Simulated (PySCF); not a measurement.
C₂H₅S, doublet, at a GFN2-xTB geometry. Base run: PBE/pcseg-1 in PySCF.

Here is a job for PySCF.
```python
from pyscf import gto, scf, dft

mol = gto.Mole()
mol.atom = '''
    C     1.615395    0.639435   -0.035123
    C     0.218789    0.893465    0.000220
    S    -0.811370   -0.790304    0.021020
    H    -1.991366   -0.178711   -0.048410
    H    -0.129276    1.368355    0.913181
    H    -0.173368    1.363973   -0.897159
    H     2.161515    0.459350    0.871966
    H     2.109314    0.434499   -0.966485
'''
mol.basis = 'pcseg-1'
mol.charge = 0
mol.spin = 1
mol.verbose = 3
mol.build()

mf = dft.UKS(mol)
mf.xc = 'pbe'
mf.kernel()
mf.analyze()
```

Each row names what was changed in the base input (with any setting that the change needs).

| change | ΔE vs base (mEh) | fitting functions | dipole (D) |
|---|---|---|---|
| base | 0.000 | - | 1.74 |
| auxbasis = def2-universal-jfit | -0.254 | 204 | 1.74 |
| auxbasis = cc-pvtz-jkfit | -0.053 | 429 | 1.74 |
| auxbasis = cc-pvdz-jkfit | -0.113 | 367 | 1.74 |
| auxbasis = cc-pvtz-ri | -14.137 | 434 | 1.74 |
| auxbasis = autoaux | -0.054 | 513 | 1.74 |
| auxbasis = def2-svp-ri | -646.1 | 228 | 1.73 |
| auxbasis = even-tempered beta=3.0 | -1.380 | 379 | 1.74 |
| auxbasis = cc-pvqz-jkfit | -0.030 | 615 | 1.74 |
| auxbasis = default (with mf = mf.density_fit()) | -0.025 | 543 | 1.74 |

A fitting set is made for a task (jfit for Coulomb, jkfit for Coulomb and exchange, ri for correlation) and for a family of orbital bases.

Open shells are given as the SCF converged; they aren't shown to be the lowest states, and a large step between rows can be another state.
